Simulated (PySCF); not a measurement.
Core levels of In(CO)F3 ([O+]#[C-]->[In]([F])([F])[F], CF₃InO)

Bonds: In1-C2 2.416 Å, In1-F4 1.957 Å, In1-F5 1.954 Å, In1-F6 1.958 Å, C2-O3 1.110 Å.

Method: core levels at PBE/pcJ-1 (dyall-v2z on In), isolated molecule, Gaussian nuclear model, structure from GFN2-xTB; PySCF 2.14 with density-fitted X2C routines. The geometry comes from tight binding, so the shape of the complex may be an artefact.

Spinor energies are not binding energies: they lack relaxation and carry the functional's self-interaction error, while the splittings of deep shells compare well with spectra.

**Question.** List the spinor energies −ε of In1 between 25 eV and 9 keV with their spin–orbit splittings (spin–orbit X2C-1e with SNSO screening).

**Answer.** 
| shell | −ε (eV) | splitting (eV) |
| --- | --- | --- |
| 2s | 4149.5 |  |
| 2p1/2 | 3869.0 | 209.53 |
| 2p3/2 | 3659.4 |  |
| 3s | 788.7 |  |
| 3p1/2 | 675.7 | 37.99 |
| 3p3/2 | 637.8 |  |
| 3d3/2 | 438.1 | 7.65 |
| 3d5/2 | 430.5 |  |
| 4s | 121.09 |  |
| 4p1/2 | 84.25 | 6.63 |
| 4p3/2 | 77.62 |  |

The PBE/pcJ-1 In:dyall-v2z NMR shielding run behind this (6 atoms in its input) needed 89 s (wall time) on one thread of Arm Neoverse V2, with a peak memory of 0.97 GiB. The host was shared with other jobs, which can slow a run.
